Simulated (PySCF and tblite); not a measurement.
The numbers below are computed, except where a source is named.
2 regioisomers of C₆H₆N₂O₂:

| isomer | SMILES |
| --- | --- |
| A | [CH3:1][C:2](=[O:3])[O:4][c:5]1[cH:6][cH:7][cH:8][n:9][n:10]1 |
| B | [CH3:1][C:2](=[O:3])[O:4][c:5]1[cH:6][cH:7][n:8][n:9][cH:10]1 |

Protocol: conformer search, at most 6 conformers an isomer, GFN2-xTB geometries, energies PBE0/pcSseg-1 (D3(BJ) added where defined), weights at 298.15 K with GFN2-xTB thermal terms. Programs: PySCF with density fitting and tblite.

Problem. Rank the isomers by free energy at 298.15 K.

Solution. 
| isomer | ΔG (kcal/mol) | ΔE, lowest conformer | conformers | largest weight % | rms dipole (D) |
| --- | --- | --- | --- | --- | --- |
| A | 0.0 | 0.0 | 1 | 100 | 3.08 |
| B | 2.1 | 2.4 | 2 | 79 | 4.79 |

The search found a single conformer for at least one isomer; other rotamers may be missing.

Run time: the run behind this (16 atoms in its input) took 1.9 min of wall time on one thread of AMD EPYC 7B13, with a peak memory of 0.95 GiB. The host was shared with other jobs.
